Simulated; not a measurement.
A geometry optimisation was started from the structure below. Al3O, start arrangement: zigzag chain, atoms in the order O-Al-Al-Al.

```xyz
4

O     -0.5571     0.0000    -2.9079
Al     0.5571     0.0000    -0.9693
Al    -0.5571     0.0000     0.9693
Al     0.5571     0.0000     2.9079
```
Charge 0, spin multiplicity 2.

Method: PBE0-D3(BJ)/def2-TZVP, unrestricted.

After 23 energy evaluations the energy has fallen by 379.9 kJ/mol and the atoms rearrange to a network that is planar, 4 bonds (2 Al with 2 neighbours, 1 Al with 3 neighbours, 1 O with 1 neighbour). Against the start: Newly counted as bonds: Al2–Al4 (3.88 → 2.76 Å). The end point (C2v): minimum.

Final geometry:
```xyz
4

O      0.4231    -0.0188    -2.4006
Al     0.1406    -0.0074    -0.8186
Al    -1.4981     0.0586     1.3982
Al     0.9344    -0.0324     1.8210
```

Another start of this set ends 270.6 kJ/mol lower at this level (planar, 5 bonds (2 Al with 2 neighbours, 1 Al with 3 neighbours, 1 O with 3 neighbours); C2v). At the end point <S²> = 0.76. The multiplicity was held at 2; other spin states were not compared, and one may lie lower. Bonds are judged by distance (1.2 times the sum of covalent radii, 1.32 for bridging hydrogen, 1.5 where pieces are held stiffly; atoms across a flat four-ring of two O, N, S or halogen bridges, and doubly bridged s-block atoms, are not joined).
